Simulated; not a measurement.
Molecular dynamics of ClH6MgNO2

input.yaml

```yaml
crystal:
  periodic: [false, false, false]
  atoms:
    - { symbol: Mg, position_ang: [-0.578827, -1.120672, -0.768961] }
    - { symbol: O, position_ang: [0.25686, -1.211767, 0.969171] }
    - { symbol: Cl, position_ang: [-1.408714, -2.857684, -1.870367] }
    - { symbol: H, position_ang: [0.36131, 1.134123, 0.083241] }
    - { symbol: "N", position_ang: [-0.354728, 0.869426, -1.038903] }
    - { symbol: H, position_ang: [0.653753, -0.196309, 1.197893] }
    - { symbol: O, position_ang: [0.951006, 1.054808, 1.068554] }
    - { symbol: H, position_ang: [0.566496, -1.905178, 1.543287] }
    - { symbol: H, position_ang: [0.174283, 1.168403, -1.850707] }
    - { symbol: H, position_ang: [-1.196624, 1.433686, -1.063545] }
    - { symbol: H, position_ang: [0.575184, 1.631164, 1.730437] }
basis:
  gaussian: { orbitals: def2-SVP }
hamiltonian:
  xc: { name: BHLYP }
  dispersion: d4
md:
  timestep: 0.5
  n_steps: 200
  ensemble: nve
  temperature: 300.0
  initial_velocities: maxwell_boltzmann
  seed: 8791
```

Launched with:

```bash
$ dft run input.yaml --threads 2 --pin off --max-ram 3072MiB --backend cpu --events-out ev --progress --plain --runs-dir out
```

It starts at the highest image of a converged band, a first-order saddle point between two minima.

Output, in part (step lines, the closing report, with atoms numbered from 0):

```
md step     0: t =     0.00 fs  T =   300.0 K  F+E_penalty+E_count = -23640.37419876 eV  E_kin = 0.349002 eV  conserved = -23640.02519677 eV  (27 SCF iters)
[... lines left out ...]
Total energy: -23640.57413947 eV, -868.7750754689 hartree
Atom 0 at    -0.423799    -1.466656    -0.552865 Å, force     0.066972    -0.371927     0.160774 eV/Å
Atom 1 at     0.518740    -1.161092     0.977438 Å, force    -0.010203    -0.159940     0.150955 eV/Å
Atom 2 at    -1.564276    -2.619626    -2.034746 Å, force    -0.183708    -0.375642    -0.160338 eV/Å
Atom 3 at    -0.142369     0.953519    -0.613126 Å, force     1.819655     3.024677     3.266987 eV/Å
Atom 4 at    -0.466802     0.430401    -1.322027 Å, force    -1.406983    -2.605685    -2.782770 eV/Å
Atom 5 at     0.924651     0.414220     1.223889 Å, force    -0.534081     1.635892     1.145167 eV/Å
Atom 6 at     0.938796     1.421764     1.399788 Å, force    -0.162156    -0.621855    -0.565187 eV/Å
Atom 7 at     0.677651    -1.632709     1.787688 Å, force     0.079617    -0.016632    -0.085328 eV/Å
Atom 8 at     0.062001     0.538495    -2.160528 Å, force     0.691691     0.241896    -0.391769 eV/Å
Atom 9 at    -1.388645     0.705914    -1.572943 Å, force    -0.888462     0.310871    -0.024046 eV/Å
Atom 10 at     0.328569     1.728625     2.091746 Å, force     0.527657    -1.061656    -0.714444 eV/Å
Dipole moment:    -0.136521     0.474546     0.110715 e Å
```

The steps, from the saved trajectory:

| time (fs) | T (K) | potential energy less start (eV) | conserved less start (meV/atom) |
| --- | --- | --- | --- |
| 0 | 300 | 0.000 | 0.00 |
| 3 | 282 | 0.022 | 0.09 |
| 6 | 417 | -0.135 | 0.08 |
| 9 | 452 | -0.179 | -0.21 |
| 12 | 544 | -0.289 | -0.41 |
| 15 | 308 | -0.007 | 0.16 |
| 18 | 582 | -0.330 | -0.14 |
| 21 | 451 | -0.173 | 0.24 |
| 24 | 624 | -0.380 | -0.28 |
| 27 | 469 | -0.195 | 0.15 |
| 30 | 779 | -0.563 | -0.48 |
| 33 | 556 | -0.299 | -0.11 |
| 36 | 501 | -0.233 | 0.10 |
| 39 | 671 | -0.434 | -0.21 |
| 42 | 370 | -0.078 | 0.38 |
| 45 | 523 | -0.261 | -0.14 |
| 48 | 518 | -0.253 | -0.02 |
| 51 | 417 | -0.136 | -0.02 |
| 54 | 519 | -0.259 | -0.37 |
| 57 | 435 | -0.156 | 0.05 |
| 60 | 483 | -0.217 | -0.32 |
| 63 | 386 | -0.104 | -0.33 |
| 66 | 330 | -0.034 | 0.10 |
| 69 | 580 | -0.329 | -0.38 |
| 72 | 315 | -0.017 | 0.02 |
| 75 | 384 | -0.097 | 0.05 |
| 78 | 601 | -0.352 | -0.19 |
| 81 | 383 | -0.094 | 0.27 |
| 84 | 451 | -0.176 | -0.03 |
| 87 | 553 | -0.294 | 0.00 |
| 90 | 526 | -0.262 | 0.07 |
| 93 | 507 | -0.242 | -0.14 |
| 96 | 505 | -0.237 | 0.09 |
| 99 | 648 | -0.408 | -0.31 |

All steps were run. The conserved energy stayed within 0.49 meV per atom of its start (net change 0.19 meV per atom), so the integration is sound. The kinetic energy rose, since the run started high on the potential surface and went downhill. It ends in pieces (ClH4MgNO + H2O), so much of that is their flight and rotation, not heat. A run of 0.1 ps of so small a system gives no equilibrium averages. The orbitals stay closed-shell, which can raise the energy where a bond breaks towards radicals; this wasn't checked here.

Between its relaxed ends the band would form O2–H6, H4–O7 and break H4–N5, H6–O7. These pairs go: O2–H6 1.11 → 1.65 Å, H4–O7 1.15 → 2.33 Å, H4–N5 1.36 → 0.94 Å, H6–O7 1.29 → 1.02 Å. In the last frame they stand as before the step (other bonds may differ from the relaxed reactants and products). It ends as ClH4MgNO + H2O. Pairs count as bonded within 1.25 times the sum of covalent radii (0.12 Å more for H–H).

Last frame:

```xyz
11
Properties=species:S:1:pos:R:3
Mg -0.424 -1.467 -0.553
O 0.519 -1.161 0.977
Cl -1.564 -2.620 -2.035
H -0.142 0.954 -0.613
N -0.467 0.430 -1.322
H 0.925 0.414 1.224
O 0.939 1.422 1.400
H 0.678 -1.633 1.788
H 0.062 0.538 -2.160
H -1.389 0.706 -1.573
H 0.329 1.729 2.092
```

Run time: 8.3 min on 2 threads of Intel(R) Xeon(R) Platinum 8488C (Sapphire Rapids) (shared host), peak memory 0.27 GiB.
